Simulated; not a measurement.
`C#CC[SiH3]` + H₂O → `C#CCO` + SiH₄ at 500 K and 1 bar (formal hydrolysis of a C–Si bond).

Isolated molecules relaxed with PBE0-D4/def2-TZVP; ΔE leaves out vibrations. CBS: MP2 limit from def2 TZ/QZ plus the TZ coupled-cluster correction, frozen cores. This one scheme is used for every species. Each species was taken in one conformer, which may not be the lowest.

```json
{"species": "`C#CC[SiH3]`", "CCSD(T)/CBS energy (Eh)": "-406.77430", "H − E (kJ/mol)": "227.6", "S (J/(mol·K))": "369.5"}
{"species": "H₂O", "CCSD(T)/CBS energy (Eh)": "-76.37941", "H − E (kJ/mol)": "73.2", "S (J/(mol·K))": "206.3"}
{"species": "`C#CCO`", "CCSD(T)/CBS energy (Eh)": "-191.65368", "H − E (kJ/mol)": "193.9", "S (J/(mol·K))": "329.2"}
{"species": "SiH₄", "CCSD(T)/CBS energy (Eh)": "-291.46306", "H − E (kJ/mol)": "102.4", "S (J/(mol·K))": "230.9"}
```

H − E and S are ideal-gas, rigid-rotor, harmonic terms from PBE0-D4/def2-TZVP, for one conformer and one mirror image of each species. 1 Eh = 2625.50 kJ/mol, R = 8.31446 J/(mol·K).

Task: By hand: ΔE, ΔH, ΔS and ΔG.

Result: ΔE = (-191.65368) + (-291.46306) − (-406.77430) − (-76.37941) = 0.03697 Eh = 97.1 kJ/mol. Δ(H − E) = 193.9 + 102.4 − 227.6 − 73.2 = -4.5, so ΔH = 92.6 kJ/mol. ΔS = 329.2 + 230.9 − 369.5 − 206.3 = -15.7 J/(mol·K). ΔG = 92.6 − 500 × (-15.7)/1000 = 100.4 kJ/mol.

Task: By hand: the equilibrium constant, and the temperature at which ΔG would vanish if ΔH and ΔS stayed fixed.

Result: log₁₀ K = −ΔG/(RT ln 10) = -10.5. ΔH and −TΔS have one sign here, so there is no such temperature.

ΔH outweighs TΔS. A doubt of 5 kJ/mol in ΔE shifts log₁₀ K by 0.5 here. Other conformers and mirror images would add mixing entropy, several J/(mol·K) or more a flexible species. These are equilibria of isolated gas molecules and say nothing of rates. Largest T1 diagnostic: 0.012 (customary marks: 0.02 for closed shells, 0.045 for open ones).

Wall-clock times of runs on species here (3 to 10 atoms): PBE0-D4/def2-TZVP relaxation (4 runs), 0.8 to 17 s each; PBE0-D4/def2-TZVP vibrational analysis (4 runs), 0.8 s to 1.9 min each. They ran on 2 to 4 threads of AMD EPYC 9R14 or Arm Neoverse V1 (where recorded). Some hosts were shared, so the times are rough. The program was a development build.
